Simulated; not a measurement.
A set of 12 reactions (redistribution), with CCSD(T)/CBS values in kJ/mol:

| reaction | ΔE |
| --- | --- |
| `[SH][Mg][SH]` + `FC=[Se]` → `[MgH][SH]` + `FC(S)=[Se]` | 159.1 |
| `FC(F)(F)C1=CC(C(F)(F)F)=[O+][Sn-]([Cl])[O]1` + `[F][Al]([F])[Br]` → `[Cl][Sn][Br]` + `FC(F)(F)C1=CC(C(F)(F)F)=[O+][Al-]([F])([F])[O]1` | -91.2 |
| `NC[Se][SiH3]` + `O[SiH](O)Br` → `NC[SeH]` + `O[SiH](Br)O[SiH3]` | -34.3 |
| `CN[Si](F)(F)NC` + `C[O][GeH2][Cl]` → `CN[Si](F)(F)OC` + `C[NH][GeH2][Cl]` | -32.6 |
| `B[CH](C)[ZnH]` + `O[Si](F)([SiH3])Cl` → `B[Si](O)([SiH3])Cl` + `C[CH](F)[ZnH]` | 340.1 |
| `C[Si](C)(C)Cl` + `[SiH3]S[SiH2]S` → `C[Si](C)(S)Cl` + `C[SiH2]S[SiH3]` | -2.5 |
| `[NH]=[Nb]([NH2])([OH])[F]` + `N[SiH](F)CO` → `[NH]=[Nb]([NH2])([NH2])[OH]` + `OC[SiH](F)F` | 14.7 |
| `C#C[SiH2]CO` + `NC[S][GeH3]` → `C#C[SiH2]CN` + `OC[S][GeH3]` | -1.9 |
| `BOCC` + `S[CH]1[O][Al]1[Cl]` → `CCOBS` + `[Cl][Al]1[CH2][O]1` | -100.6 |
| `O[SiH](F)[TeH]` + `CC(O)[SiH3]` → `CC([SiH3])[TeH]` + `O[SiH](O)F` | -136.8 |
| `[SH][Mg][SH]` + `[OH][GeH]([Cl])[Cl]` → `[OH][Mg][SH]` + `[SH][GeH]([Cl])[Cl]` | 5.2 |
| `CB([SiH3])Cl` + `C[N]([GeH3])[SiH2]O` → `C[B](Cl)[GeH3]` + `CN([SiH3])[SiH2]O` | -54.9 |

Program: an electronic-structure code. Geometries: PBE0-D4/def2-TZVP. ΔE: electronic, gas phase. CCSD(T)/CBS adds triple-zeta CCSD(T) − MP2 to the extrapolated MP2 energy (def2 sets, frozen cores). This one scheme is used for every species. Functionals use def2-TZVPP. B3LYP here is the variant with VWN-RPA as its local correlation; programs differ in this. def2 core potentials past Kr. For Br, Ge, Mg, Nb, Se, Sn, Te outer-core shells are correlated without core-valence functions, which leaves a few kJ/mol of doubt a bond. Scalar relativity is left out up to krypton. One conformer a species, not always the lowest. Close contacts that the SMILES don't draw, and that count in the energies: Cl···B 2.33 Å in `B[Si](O)([SiH3])Cl`.

Task: Give the mean, mean absolute and largest difference (level minus CCSD(T)/CBS, kJ/mol) for: PBE-D4, r2SCAN-D4, PBE0-D4, B3LYP-D4, ωB97M-V, PBE, r2SCAN, B3LYP, CCSD/def2-TZVPP, CCSD(T)/def2-TZVPP, MP2/def2-QZVPP, SCS-MP2/def2-QZVPP, HF/CBS(def2), CCSD/CBS(def2). (Estimate.)

Result: the program gave:
| level | mean | mean absolute | largest |
| --- | --- | --- | --- |
| PBE-D4 | -0.3 | 11.8 | -39.4 |
| r2SCAN-D4 | -1.2 | 7.3 | -17.5 |
| PBE0-D4 | -0.1 | 8.9 | -21.8 |
| B3LYP-D4 | -2.2 | 6.4 | -17.6 |
| ωB97M-V | 0.1 | 5.2 | 12.2 |
| PBE | -0.3 | 12.5 | -40.1 |
| r2SCAN | -1.2 | 7.5 | -16.8 |
| B3LYP | -2.2 | 7.8 | -20.3 |
| CCSD/def2-TZVPP | -0.4 | 3.0 | -8.9 |
| CCSD(T)/def2-TZVPP | 0.0 | 2.2 | 6.3 |
| MP2/def2-QZVPP | 0.1 | 3.7 | 15.6 |
| SCS-MP2/def2-QZVPP | -0.3 | 2.4 | 9.7 |
| HF/CBS(def2) | -1.2 | 10.8 | -31.0 |
| CCSD/CBS(def2) | -0.3 | 1.9 | -5.3 |

The largest T1 diagnostic in the set is 0.020, for `[NH]=[Nb]([NH2])([OH])[F]` (customary mark 0.02).

CCSD(T)/CBS is a level of theory with its own doubt, and the functionals carry their triple-zeta basis error, so these figures describe this set and don't rank the functionals.

Wall-clock times of runs on species here (3 to 17 atoms): PBE-D4/def2-TZVPP single point (47 runs), 0.65 to 7 s each on 2 to 11 threads, plus one NVIDIA H100 GPU for 6 of the runs; B3LYP-D4/def2-TZVPP single point (47 runs), 0.9 to 10 s each on 2 to 11 threads, plus one NVIDIA H100 GPU for 6 of the runs; B97M-V/def2-TZVPP single point (34 runs), 2 to 18 s each on 2 to 11 threads, plus one NVIDIA H100 GPU for 2 of the runs; MP2/def2-QZVPP single point (41 runs), 3.8 to 53 s each on 2 to 11 threads, plus one NVIDIA H100 GPU for 6 of the runs; PBE0-D4/def2-TZVP relaxation (47 runs), 3.2 s to 4.5 min each on 2 to 11 threads, plus one NVIDIA H100 GPU for 7 of the runs; PBE0-D4/def2-TZVP vibrational analysis (33 runs), 12 s to 7.9 min each on 2 to 11 threads, plus one NVIDIA H100 GPU for 2 of the runs. They ran on various AMD EPYC, Arm Neoverse and Intel Xeon processors (where recorded). Some hosts and some GPUs were shared, so the times are rough. The program was a development build.
